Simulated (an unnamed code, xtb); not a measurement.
## Ranking isomers of C5H2N2O2

10 gas-phase structures of C5H2N2O2, from a drawn sample of its isomers (lower ones may exist). Each was relaxed with GFN2-xTB; where two conformers were screened, the lower at r2SCAN-D4/def2-SVP//GFN2-xTB is listed:

A. `N#Cc1oncc1C=O`, a singlet
B. `N#CC1(C#N)CC(=O)O1`, a singlet
C. `N#C/C=C(/C#N)C(=O)O`, a singlet
D. `N#C/C=C(\C#N)C(=O)O`, a singlet
E. `N#Cc1ocnc1C=O`, a singlet
F. `N#C/C=C(\C#N)OC=O`, a singlet
G. `N#CC1=CC(=O)N=CO1`, a singlet
H. `N#CC(C#N)=COC=O`, a singlet
I. `N#Cc1cnoc1C=O`, a singlet
J. `N#Cc1ncc(C=O)o1`, a singlet

Task: Estimate their order in r2SCAN-D4/def2-SVP//GFN2-xTB energy at these geometries, lowest first.

Result: Calculated order at r2SCAN-D4/def2-SVP//GFN2-xTB: D (0.000), C (0.083), G (0.087), E (0.131), J (0.199), H (0.678), F (0.820), B (0.908), I (1.210), A (1.284) eV. Less than 1 kcal/mol parts C and G, so the order within that pair means little.

Energies above the lowest of each column, in eV; the last columns are at r2SCAN-D4/def2-SVP geometries and were run for some of them only (a dash: not run or not comparable):

```
structure  GFN2-xTB  HF/STO-3G  r2SCAN-D4/def2-SVP//GFN2-xTB  r2SCAN-D4/def2-SVP  CCSD(T)/def2-SVP + ΔMP2/def2-TZVPP
        D     0.926      0.767                         0.000               0.000                               0.000
        C     0.975      0.800                         0.083               0.080                               0.085
        G     0.000      0.419                         0.087               0.103                               0.433
        E     0.038      0.000                         0.131               0.140                               0.469
        J     0.093      0.072                         0.199               0.213                               0.554
        H     1.193      0.761                         0.678               0.661                                   –
        F     1.264      1.013                         0.820                   –                                   –
        B     1.171      0.045                         0.908                   –                                   –
        I     1.228      0.515                         1.210                   –                                   –
        A     1.270      0.628                         1.284                   –                                   –
```

CCSD(T)/def2-SVP + ΔMP2/def2-TZVPP puts D lowest of those it was run on; GFN2-xTB picks G, HF/STO-3G picks E. Flexible structures stand in one conformer each, not always the lowest. Frequencies (GFN2-xTB) were run for C, D, E, G, J alone. ΔMP2 is the change of the MP2 energy from the smaller to the larger basis.

Over these structures GFN2-xTB departs from r2SCAN-D4/def2-SVP//GFN2-xTB by 0.335 eV on average once a common shift is removed. The r2SCAN-D4/def2-SVP//GFN2-xTB energy: about 2 s on a shared host (unnamed code).

Hardware for the timed runs behind this: 4 threads of Arm Neoverse V1. The machines were shared, and the unnamed code was a development build.
